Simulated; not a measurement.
One composition, many first guesses: [SiBr2]+. Multiplicity 2 throughout.

Atoms are numbered as in this geometry, which each start damages in one way:

```xyz
3

Si     0.0000     0.0000     0.9685
Br     0.9572    -1.4441    -0.4842
Br    -0.9572     1.4441    -0.4842
```
Charge +1, spin multiplicity 2.

Method: PBE0/def2-TZVP, unrestricted.

```
                                          start  first stationary point                                                        final structure  point group  ΔE (kcal/mol)
-  --------------------------------------------  ----------------------  ---------------------------------------------------------------------  -----------  -------------
A  every atom displaced at random, sigma 0.10 A                 minimum                                                             same bonds          C2v            0.0
B                all coordinates scaled by 0.88                 minimum                                                             same bonds          C2v            0.0
C  every atom displaced at random, sigma 0.20 A                 minimum                                                             same bonds          C2v            0.0
D            positions of Si1 and Br2 exchanged       very flat minimum  complex of BrSi + Br (closest contact Br···Br 3.7 Å, total charge +1)           Cs           46.9
E                all coordinates scaled by 1.25                 minimum                                                             same bonds          C2v            0.0
```

ΔE is the electronic energy of the final structure above the lowest one found. Bonds are judged by distance (1.2 times the sum of covalent radii, 1.32 for bridging hydrogen, 1.5 where pieces are held stiffly; atoms across a flat four-ring of two O, N, S or halogen bridges, and doubly bridged s-block atoms, are not joined). A few starts can't show that the lowest structure is among them.
D: Which piece holds the charge and spin is not read from the run.
D: Distances between the pieces and their soft modes are only loosely converged.
